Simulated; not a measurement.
`[SiH3][O][Cd][Cl]` + `FBOCF` → `[F][Cd][Cl]` + `FCOBO[SiH3]`  (redistribution)

Computed with an electronic-structure code on PBE0-D4/def2-TZVP structures; ΔE is electronic, products minus reactants. CBS: MP2 limit from def2 TZ/QZ plus the TZ coupled-cluster correction, frozen cores. Functionals use def2-TZVPP. def2 core potentials past Kr. For Cd outer-core shells are correlated without core-valence functions, which leaves a few kJ/mol of doubt a bond. One conformer a species, not always the lowest.

`[SiH3][O][Cd][Cl]`:

Cartesian coordinates in Å:
```
Si 0.944 -0.775 -0.313
O 0.279 0.343 0.663
Cd -1.405 1.331 0.699
Cl -3.315 2.523 0.835
H 1.092 -0.273 -1.712
H 2.290 -1.131 0.207
H 0.115 -2.016 -0.380
```

`FBOCF`:

Cartesian coordinates in Å:
```
F -1.363 -0.405 2.111
B -0.547 -0.528 1.084
O -0.537 0.476 0.178
C 0.340 0.448 -0.894
F 1.476 1.128 -0.563
H 0.134 -1.504 0.971
H 0.627 -0.576 -1.154
H -0.131 0.962 -1.733
```

`[F][Cd][Cl]`:

Cartesian coordinates in Å:
```
F 1.174 0.962 -1.359
Cd 0.062 0.051 -0.072
Cl -1.236 -1.012 1.431
```

`FCOBO[SiH3]`:

Cartesian coordinates in Å:
```
F 0.618 -1.836 2.135
C -0.229 -1.890 1.062
O -0.026 -0.782 0.263
B -0.781 0.349 0.430
O -0.491 1.433 -0.313
Si 0.705 1.696 -1.434
H -1.252 -1.925 1.449
H 0.018 -2.783 0.485
H -1.690 0.364 1.209
H 0.541 3.094 -1.895
H 2.040 1.516 -0.814
H 0.547 0.765 -2.578
```

```
         level  ΔE (kcal/mol)  difference from CCSD(T)/CBS
       BLYP-D4           -1.1                         -1.3
     r2SCAN-D4           -0.1                         -0.3
        B97M-V           -0.1                         -0.3
    r2SCANh-D4            0.1                         -0.1
        r2SCAN            0.0                         -0.2
       r2SCANh            0.3                          0.1
  MP2/def2-SVP            3.7                          3.5
 CCSD/def2-SVP            2.3                          2.1
 HF/def2-TZVPP            0.4                          0.2
MP2/def2-TZVPP            3.4                          3.2
   CCSD(T)/CBS            0.2                            0
```

Largest T1 diagnostic among the species: 0.015.

Leaving LDA and LC-ωPBE aside and taking each functional with its dispersion term where it has one, the values, not all of them listed here, spread over 2.7 kcal/mol, from revPBE-D4 to PBE-QIDH. At CCSD(T), def2-SVP lies +2.4 kcal/mol from the extrapolated value and def2-TZVPP +2.1 kcal/mol. From BLYP to BHLYP (50 % exact exchange), in def2-TZVPP and without D4, ΔE moves by +0.8 kcal/mol.

CCSD(T)/CBS has its own doubt, a few kJ/mol and more with outer-core shells, so smaller differences from it don't rank the levels.

Wall times of runs on species here (3 to 12 atoms): BLYP-D4/def2-TZVPP single point (4 runs), 1.5 to 3.4 s each; LC-wPBE/def2-TZVPP single point (3 runs), 1.9 to 4.2 s each; PBE0-D4/def2-TZVPP single point (4 runs), 1.7 to 4.8 s each; r2SCAN-D4/def2-TZVPP single point (4 runs), 4.1 to 8.5 s each; PBE0-D4/def2-TZVP relaxation (4 runs), 7.5 to 68 s each; CCSD(T)/def2-TZVPP single point (4 runs), 14 s to 5.8 min each. They ran on 2 to 4 threads of Arm Neoverse N1 or Arm Neoverse V1 (where recorded). Some hosts were shared with other jobs. The program was a development build.
